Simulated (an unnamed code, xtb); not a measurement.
C4H12B2Si: 6 structures ranked

6 gas-phase structures of C4H12B2Si, from a drawn sample of its isomers (lower ones may exist). Each was relaxed with GFN2-xTB; where two conformers were screened, the lower at r2SCAN-D4/def2-SVP is listed:

A. `C=CBCBC[SiH3]`, a singlet
B. `C=C([SiH3])B(C)BC`, a singlet
C. `B[Si]1(B(C)C)CC1`, a singlet
D. `B[SiH2]B(C)C(=C)C`, a singlet
E. `B/C=C(\C)[SiH2]BC`, a singlet
F. `B[Si@@H]1BCCCC1`, a singlet

Q: Estimate their order in r2SCAN-D4/def2-SVP energy at these geometries, lowest first.

A: Calculated order at r2SCAN-D4/def2-SVP: A (0.0), B (12.8), F (15.9), C (16.7), E (25.1), D (25.4) kcal/mol. Less than 1 kcal/mol parts F and C; E and D, so the order within those pairs means little.

Energies above the lowest of each column, in kcal/mol; the last columns are at B3LYP/def2-SVP geometries and were run for some of them only (a dash: not run or not comparable):

| structure | GFN2-xTB | HF/STO-3G | r2SCAN-D4/def2-SVP | B3LYP/def2-SVP | CCSD(T)/def2-SVP + ΔMP2/def2-TZVPP |
| --- | --- | --- | --- | --- | --- |
| A | 3.3 | 18.5 | 0.0 | 0.0 | 0.0 |
| B | 14.7 | 29.9 | 12.8 | 13.5 | 13.2 |
| F | 0.0 | 0.0 | 15.9 | 20.0 | 18.2 |
| C | 29.5 | 39.3 | 16.7 | 23.1 | – |
| E | 11.5 | 36.3 | 25.1 | – | – |
| D | 20.6 | 40.8 | 25.4 | – | – |

CCSD(T)/def2-SVP + ΔMP2/def2-TZVPP puts A lowest of those it was run on; GFN2-xTB picks F, HF/STO-3G picks F. Flexible structures stand in one conformer each, not always the lowest. Frequencies (GFN2-xTB) were run for A, B, F alone. ΔMP2 is the change of the MP2 energy from the smaller to the larger basis.

Over these structures GFN2-xTB departs from r2SCAN-D4/def2-SVP by 8.7 kcal/mol on average once a common shift is removed. The r2SCAN-D4/def2-SVP energy: about 0.84 s on a shared host (unnamed code).

Hardware for the timed run behind this: 4 threads of AMD EPYC 9R45 (Zen 5). The machine was shared with other jobs.
